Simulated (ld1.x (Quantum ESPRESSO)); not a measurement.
## Pseudopotential generation for Ta (Z = 73): PAW, PBE, scalar-relativistic.

Ta (Z = 73), PAW, made with ld1.x (Quantum ESPRESSO) 7.5 (PBE, scalar-relativistic). Core [Kr] 4d10 4f14, reference 5s2 5p6 5d3 6s2 6p0. Waves: 5s (bound): rcut 1.50, rcutus 1.65 bohr; 6s (bound): rcut 1.50, rcutus 1.65 bohr; 5p (bound): rcut 2.25, rcutus 2.70 bohr; 6p (bound, empty): rcut 2.25, rcutus 2.70 bohr; 5d (bound): rcut 2.15, rcutus 2.40 bohr; 5d channel at 0.05 Ry: rcut 2.15, rcutus 2.40 bohr; 5f channel at 0.2 Ry: rcut 1.80, rcutus 2.20 bohr; 5f channel at 2.4 Ry: rcut 1.80, rcutus 2.20 bohr. Local part: all-electron potential smoothed inside 1.45 bohr (lloc = -1). Core correction: a·sin(br)/r model core, default radius (ld1.x builds one for every PAW set, though the input has nlcc=.false.). Augmentation charge: PSQ, inside the norm-conserving radii.

All-electron outer shells of the reference configuration (PBE, scalar-relativistic, ld1.x):

```tsv
shell	level (eV)	outermost node (bohr)	outermost maximum (bohr)
4d	-222.19	0.22	0.46
5s	-73.00	0.54	0.98
5p	-39.40	0.58	1.13
4f	-24.70	–	0.44
6s	-5.44	1.32	2.78
5d	-3.59	0.65	1.58
6p	-1.39	1.60	3.89
```

Results:

```
Configuration tests                       : test run stopped at test 1 of 7 (negative rho)
Lowest eigenvalue of the overlap operator : -0.78 (s channel); it is negative, so in a basis up to 400 Ry S is not positive definite and the file is unfit for use
Density cutoff estimated by the generator : 167 Ry
```

The ghost test of this file was not conclusive. Its overlap operator is not positive definite in a basis up to 400 Ry (lowest eigenvalue s -0.78), so the file is unfit for use: the generalised eigenproblem breaks down once the basis is large enough, and its test numbers describe a broken file.

Generation and tests took about 1.5 s on one core of a shared server CPU.
